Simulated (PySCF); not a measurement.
PySCF input for ClH₆NSi₂, SMILES N[SiH2][SiH2]Cl, ωB97X/def2-TZVP. Geometry optimised at B3LYP-D3(BJ)/def2-SVP. This is a generated structure with no PubChem entry under its InChIKey; it may be hypothetical. One conformer was computed; it need not be the lowest.

```python
import numpy as np
from pyscf import gto, scf, dft, lo
from pyscf.data import radii
from pyscf.prop.polarizability import rks as pol

mol = gto.M(
    atom='''
    Si    0.84668922    0.38747262   -0.80791834
    Cl    1.56017400    0.10771745    1.15534338
    Si   -1.31415037   -0.54832464   -0.71775721
    N    -2.15150793    0.02070148    0.69791662
    H     0.83682295    1.85735806   -1.06766969
    H     1.81993484   -0.24688762   -1.74401382
    H    -2.12199548   -0.17217691   -1.91444288
    H    -1.15315863   -2.03088033   -0.66346936
    H    -2.64021333    0.90973293    0.63615188
    H    -1.65933658   -0.04132493    1.58664759
    ''',
    basis='def2-TZVP',
    charge=0,
    spin=0,
    max_memory=1600,
    verbose=4,
)
mf = dft.RKS(mol, xc='wb97x').density_fit(auxbasis='def2-universal-jkfit')
mf.grids.level = 3
mf.conv_tol = 1e-10
mf.max_cycle = 100
mf.kernel()
mf.analyze()

# [left out here: the lines that compute and print the populations, bond orders and multipoles]
```

Program output:

```
PySCF version 2.14.0

[INPUT] verbose = 4
[INPUT] num. atoms = 10
[INPUT] num. electrons = 58
[INPUT] charge = 0
[INPUT] spin (= nelec alpha-beta = 2S) = 0
[INPUT] symmetry False subgroup None
[INPUT] Mole.unit = angstrom
[INPUT] Symbol           X                Y                Z      unit          X                Y                Z       unit  Magmom
[INPUT]  1 Si     0.846689220000   0.387472620000  -0.807918340000 AA    1.600010738422   0.732217132568  -1.526744393613 Bohr   0.0
[INPUT]  2 Cl     1.560174000000   0.107717450000   1.155343380000 AA    2.948301566667   0.203556479337   2.183282568029 Bohr   0.0
[INPUT]  3 Si    -1.314150370000  -0.548324640000  -0.717757210000 AA   -2.483384285796  -1.036183396951  -1.356364550832 Bohr   0.0
[INPUT]  4 N     -2.151507930000   0.020701480000   0.697916620000 AA   -4.065760742530   0.039120127573   1.318871269582 Bohr   0.0
[INPUT]  5 H      0.836822950000   1.857358060000  -1.067669690000 AA    1.581366190251   3.509898048653  -2.017603305599 Bohr   0.0
[INPUT]  6 H      1.819934840000  -0.246887620000  -1.744013820000 AA    3.439178412154  -0.466549985346  -3.295708477257 Bohr   0.0
[INPUT]  7 H     -2.121995480000  -0.172176910000  -1.914442880000 AA   -4.009990294765  -0.325367204874  -3.617772724324 Bohr   0.0
[INPUT]  8 H     -1.153158630000  -2.030880330000  -0.663469360000 AA   -2.179153988879  -3.837807615466  -1.253775382440 Bohr   0.0
[INPUT]  9 H     -2.640213330000   0.909732930000   0.636151880000 AA   -4.989280104126   1.719146084198   1.202152826827 Bohr   0.0
[INPUT] 10 H     -1.659336580000  -0.041324930000   1.586647590000 AA   -3.135691684672  -0.078092799817   2.998329401301 Bohr   0.0

nuclear repulsion = 270.577030015623
number of shells = 74
number of NR pGTOs = 283
number of NR cGTOs = 178
basis = def2-TZVP
ecp = {}


******** <class 'pyscf.df.df_jk.DFRKS'> ********
method = DFRKS
initial guess = minao
damping factor = 0
level_shift factor = 0
DIIS = <class 'pyscf.scf.diis.CDIIS'>
diis_start_cycle = 1
diis_space = 8
diis_damp = 0
SCF conv_tol = 1e-10
SCF conv_tol_grad = None
SCF max_cycles = 100
direct_scf = False
XC library pyscf.dft.libxc version 7.1.2
    S. Lehtola, C. Steigemann, M. J. T. Oliveira, and M. A. L. Marques,  SoftwareX 7, 1–5 (2018)
XC functionals = wb97x
    J.-D. Chai and M. Head-Gordon,  J. Chem. Phys. 128, 084106 (2008)
radial grids:
    Treutler-Ahlrichs [JCP 102, 346 (1995); DOI:10.1063/1.469408] (M4) radial grids

becke partition: Becke, JCP 88, 2547 (1988); DOI:10.1063/1.454033
pruning grids: <function nwchem_prune>
grids dens level: 3
symmetrized grids: False
atomic radii adjust function: <function treutler_atomic_radii_adjust>
small_rho_cutoff = 0
Set gradient conv threshold to 1e-05
Initial guess from minao.
tot grids = 129992
******** <class 'pyscf.df.df.DF'> ********
auxbasis = def2-universal-jkfit
Create RSH-DF object <pyscf.df.df.DF object> for omega=0.3
******** <class 'pyscf.df.df.DF'> ********
auxbasis = auxmol.basis = def2-universal-jkfit
init E= -1097.56084977982
  HOMO = -0.270743911312305  LUMO = -0.0207279412886763  gap/eV = 6.80328
cycle= 1 E= -1097.59018120236  delta_E= -0.0293  |g|= 0.455  |ddm|= 2.24
  HOMO = -0.314105476906658  LUMO = 0.0251097460003952  gap/eV = 9.23052
cycle= 2 E= -1097.614486598  delta_E= -0.0243  |g|= 0.396  |ddm|= 0.55
  HOMO = -0.354441914382939  LUMO = 0.0439989327245799  gap/eV = 10.84213
cycle= 3 E= -1097.6470354311  delta_E= -0.0325  |g|= 0.0452  |ddm|= 0.247
  HOMO = -0.346416355275458  LUMO = 0.0495271882391843  gap/eV = 10.77417
cycle= 4 E= -1097.6476054802  delta_E= -0.00057  |g|= 0.0216  |ddm|= 0.0547
  HOMO = -0.349560487208187  LUMO = 0.0485026207920685  gap/eV = 10.83185
cycle= 5 E= -1097.64772284202  delta_E= -0.000117  |g|= 0.00478  |ddm|= 0.0186
  HOMO = -0.349367338916331  LUMO = 0.0485902004524262  gap/eV = 10.82898
cycle= 6 E= -1097.64773103002  delta_E= -8.19e-06  |g|= 0.000745  |ddm|= 0.00739
  HOMO = -0.349405212773163  LUMO = 0.0485753676929637  gap/eV = 10.82960
cycle= 7 E= -1097.64773141702  delta_E= -3.87e-07  |g|= 0.000211  |ddm|= 0.00197
  HOMO = -0.349417090472187  LUMO = 0.0485713581774022  gap/eV = 10.82982
cycle= 8 E= -1097.64773144907  delta_E= -3.2e-08  |g|= 6.04e-05  |ddm|= 0.000625
  HOMO = -0.349417425176284  LUMO = 0.0485705494486766  gap/eV = 10.82980
cycle= 9 E= -1097.64773145186  delta_E= -2.8e-09  |g|= 1.39e-05  |ddm|= 0.000204
  HOMO = -0.349418081887364  LUMO = 0.0485703271222  gap/eV = 10.82982
cycle= 10 E= -1097.64773145203  delta_E= -1.62e-10  |g|= 4.27e-06  |ddm|= 4.1e-05
  HOMO = -0.349417799643561  LUMO = 0.0485704111237518  gap/eV = 10.82981
cycle= 11 E= -1097.64773145204  delta_E= -1.5e-11  |g|= 1.66e-06  |ddm|= 1.17e-05
  HOMO = -0.349417758454678  LUMO = 0.0485703558038922  gap/eV = 10.82981
Extra cycle  E= -1097.64773145204  delta_E=    0  |g|= 1.15e-06  |ddm|= 2.67e-06
converged SCF energy = -1097.64773145204
**** SCF Summaries ****
Total Energy =                       -1097.647731452040489
[...]
MO #178 energy= 31.7334255408214   occ= 0
 ** Mulliken pop on meta-lowdin orthogonal AOs  **
 ** Mulliken pop  **
pop of  0 Si 1s           1.99999
pop of  0 Si 2s           1.99970
pop of  0 Si 3s           1.11375
pop of  0 Si 4s           0.00378
pop of  0 Si 5s           0.00022
pop of  0 Si 2px          1.99987
pop of  0 Si 2py          1.99987
pop of  0 Si 2pz          1.99985
pop of  0 Si 3px          0.89820
pop of  0 Si 3py          0.87709
pop of  0 Si 3pz          0.58716
pop of  0 Si 4px          0.01033
pop of  0 Si 4py          0.00944
pop of  0 Si 4pz          0.01200
pop of  0 Si 5px          0.00053
pop of  0 Si 5py          0.00046
pop of  0 Si 5pz          0.00036
pop of  0 Si 6px          0.00002
pop of  0 Si 6py          0.00005
pop of  0 Si 6pz          0.00002
pop of  0 Si 3dxy         0.00845
pop of  0 Si 3dyz         0.00923
pop of  0 Si 3dz^2        0.01235
pop of  0 Si 3dxz         0.00872
pop of  0 Si 3dx2-y2      0.00969
pop of  0 Si 4dxy         0.00080
pop of  0 Si 4dyz         0.00074
pop of  0 Si 4dz^2        0.00153
pop of  0 Si 4dxz         0.00250
pop of  0 Si 4dx2-y2      0.00197
pop of  0 Si 4f-3         0.00135
pop of  0 Si 4f-2         0.00024
pop of  0 Si 4f-1         0.00046
pop of  0 Si 4f+0         0.00086
pop of  0 Si 4f+1         0.00135
pop of  0 Si 4f+2         0.00051
pop of  0 Si 4f+3         0.00015
pop of  1 Cl 1s           1.99999
pop of  1 Cl 2s           1.99974
pop of  1 Cl 3s           1.86079
pop of  1 Cl 4s           0.00096
pop of  1 Cl 5s           0.00017
pop of  1 Cl 2px          1.99993
pop of  1 Cl 2py          1.99993
pop of  1 Cl 2pz          1.99991
pop of  1 Cl 3px          1.90568
pop of  1 Cl 3py          1.93902
pop of  1 Cl 3pz          1.60300
pop of  1 Cl 4px          0.00266
pop of  1 Cl 4py          0.00189
pop of  1 Cl 4pz          0.00193
pop of  1 Cl 5px          0.00015
pop of  1 Cl 5py          0.00012
pop of  1 Cl 5pz          0.00042
pop of  1 Cl 6px          0.00020
pop of  1 Cl 6py          0.00014
pop of  1 Cl 6pz          0.00013
pop of  1 Cl 3dxy         0.00058
pop of  1 Cl 3dyz         0.00288
pop of  1 Cl 3dz^2        0.00848
pop of  1 Cl 3dxz         0.00513
pop of  1 Cl 3dx2-y2      0.00065
pop of  1 Cl 4dxy         0.00010
pop of  1 Cl 4dyz         0.00033
pop of  1 Cl 4dz^2        0.00045
pop of  1 Cl 4dxz         0.00036
pop of  1 Cl 4dx2-y2      0.00008
pop of  1 Cl 4f-3         0.00001
pop of  1 Cl 4f-2         0.00011
pop of  1 Cl 4f-1         0.00025
pop of  1 Cl 4f+0         0.00049
pop of  1 Cl 4f+1         0.00048
pop of  1 Cl 4f+2         0.00010
pop of  1 Cl 4f+3         0.00001
pop of  2 Si 1s           1.99999
pop of  2 Si 2s           1.99970
pop of  2 Si 3s           1.04230
pop of  2 Si 4s           0.00258
pop of  2 Si 5s           0.00025
pop of  2 Si 2px          1.99986
pop of  2 Si 2py          1.99986
pop of  2 Si 2pz          1.99986
pop of  2 Si 3px          0.80564
pop of  2 Si 3py          0.83375
pop of  2 Si 3pz          0.66661
pop of  2 Si 4px          0.01144
pop of  2 Si 4py          0.00887
pop of  2 Si 4pz          0.00865
pop of  2 Si 5px          0.00057
pop of  2 Si 5py          0.00043
pop of  2 Si 5pz          0.00120
pop of  2 Si 6px          0.00004
pop of  2 Si 6py          0.00005
pop of  2 Si 6pz          0.00011
pop of  2 Si 3dxy         0.00719
pop of  2 Si 3dyz         0.01179
pop of  2 Si 3dz^2        0.00985
pop of  2 Si 3dxz         0.00986
pop of  2 Si 3dx2-y2      0.01394
pop of  2 Si 4dxy         0.00075
pop of  2 Si 4dyz         0.00043
pop of  2 Si 4dz^2        0.00165
pop of  2 Si 4dxz         0.00282
pop of  2 Si 4dx2-y2      0.00235
pop of  2 Si 4f-3         0.00119
pop of  2 Si 4f-2         0.00018
pop of  2 Si 4f-1         0.00032
pop of  2 Si 4f+0         0.00010
pop of  2 Si 4f+1         0.00118
pop of  2 Si 4f+2         0.00045
pop of  2 Si 4f+3         0.00026
pop of  3 N 1s            1.99993
pop of  3 N 2s            1.33287
pop of  3 N 3s            0.00187
pop of  3 N 4s            0.00176
pop of  3 N 5s            0.00010
pop of  3 N 2px           1.56148
pop of  3 N 2py           1.47942
pop of  3 N 2pz           1.31067
pop of  3 N 3px           0.01858
pop of  3 N 3py           0.01173
pop of  3 N 3pz           0.00185
pop of  3 N 4px           0.00113
pop of  3 N 4py           0.00091
pop of  3 N 4pz           0.00102
pop of  3 N 3dxy          0.00207
pop of  3 N 3dyz          0.00043
pop of  3 N 3dz^2         0.00116
pop of  3 N 3dxz          0.00255
pop of  3 N 3dx2-y2       0.00171
pop of  3 N 4dxy          0.00029
pop of  3 N 4dyz          0.00015
pop of  3 N 4dz^2         0.00033
pop of  3 N 4dxz          0.00018
pop of  3 N 4dx2-y2       0.00007
pop of  3 N 4f-3          0.00017
pop of  3 N 4f-2          0.00018
pop of  3 N 4f-1          0.00023
pop of  3 N 4f+0          0.00013
pop of  3 N 4f+1          0.00068
pop of  3 N 4f+2          0.00004
pop of  3 N 4f+3          0.00044
pop of  4 H 1s            1.08240
pop of  4 H 2s            0.00313
pop of  4 H 3s            0.00069
pop of  4 H 2px           0.00007
pop of  4 H 2py           0.00422
pop of  4 H 2pz           0.00020
pop of  5 H 1s            1.07841
pop of  5 H 2s            0.00338
pop of  5 H 3s            0.00075
pop of  5 H 2px           0.00214
pop of  5 H 2py           0.00086
pop of  5 H 2pz           0.00157
pop of  6 H 1s            1.09262
pop of  6 H 2s            0.00261
pop of  6 H 3s            0.00055
pop of  6 H 2px           0.00136
pop of  6 H 2py           0.00035
pop of  6 H 2pz           0.00259
pop of  7 H 1s            1.09588
pop of  7 H 2s            0.00315
pop of  7 H 3s            0.00097
pop of  7 H 2px           0.00007
pop of  7 H 2py           0.00437
pop of  7 H 2pz           0.00020
pop of  8 H 1s            0.75222
pop of  8 H 2s            0.00509
pop of  8 H 3s            0.00370
pop of  8 H 2px           0.00132
pop of  8 H 2py           0.00105
pop of  8 H 2pz           0.00019
pop of  9 H 1s            0.75135
pop of  9 H 2s            0.00526
pop of  9 H 3s            0.00374
pop of  9 H 2px           0.00108
pop of  9 H 2py           0.00068
pop of  9 H 2pz           0.00073
 [note: PySCF takes these on meta-Lowdin orbitals]
 ** Mulliken atomic charges  **
charge of    0Si =      0.42644
charge of    1Cl =     -0.33725
charge of    2Si =      0.55391
charge of    3N =     -0.73414
charge of    4H =     -0.09072
charge of    5H =     -0.08711
charge of    6H =     -0.10007
charge of    7H =     -0.10465
charge of    8H =      0.23643
charge of    9H =      0.23715
Dipole moment(X, Y, Z, Debye): -0.92805,  0.95942, -0.77834
Mulliken charges [ 0.2446 -0.2726  0.2835 -0.6372 -0.0248 -0.0216 -0.0327 -0.0263  0.2425
  0.2445] spin [0. 0. 0. 0. 0. 0. 0. 0. 0. 0.]
lowdin charges [-0.1     0.1455  0.0715 -0.2873 -0.0402 -0.0397 -0.0347 -0.0323  0.1592
  0.158 ] spin [0. 0. 0. 0. 0. 0. 0. 0. 0. 0.]
meta_lowdin charges [ 0.4264 -0.3372  0.5539 -0.7341 -0.0907 -0.0871 -0.1001 -0.1046  0.2364
  0.2371] spin [0. 0. 0. 0. 0. 0. 0. 0. 0. 0.]
IAO charges [ 0.5076 -0.3571  0.6837 -0.8618 -0.1232 -0.1204 -0.1309 -0.1363  0.269
  0.2694] spin [0. 0. 0. 0. 0. 0. 0. 0. 0. 0.]
bond order Si1-Cl2: Mayer 1.081, Wiberg (Lowdin) 1.722
bond order Si1-Si3: Mayer 0.916, Wiberg (Lowdin) 1.106
bond order Si3-N4: Mayer 1.102, Wiberg (Lowdin) 1.527
bond order Si1-H5: Mayer 0.945, Wiberg (Lowdin) 0.955
bond order Si1-H6: Mayer 0.941, Wiberg (Lowdin) 0.958
bond order Si3-H7: Mayer 0.954, Wiberg (Lowdin) 0.934
bond order Si3-H8: Mayer 0.951, Wiberg (Lowdin) 0.933
bond order N4-H9: Mayer 0.920, Wiberg (Lowdin) 0.956
bond order N4-H10: Mayer 0.916, Wiberg (Lowdin) 0.952
dipole / D [-0.9281  0.9594 -0.7783] traceless quadrupole (Buckingham) / D A [[-3.9899 -5.1951 -2.8646]
 [-5.1951  0.8601  0.5838]
 [-2.8646  0.5838  3.1298]]
ESP charges [-0.0433 -0.1464  0.5371 -0.9589  0.0112  0.0191 -0.0877 -0.0863  0.3786
  0.3766]
Isotropic polarizability 73.3608955223
Polarizability anisotropy 14.0632860414
```

Self-consistency was reached.

Cost: around 90 core-seconds (rough).
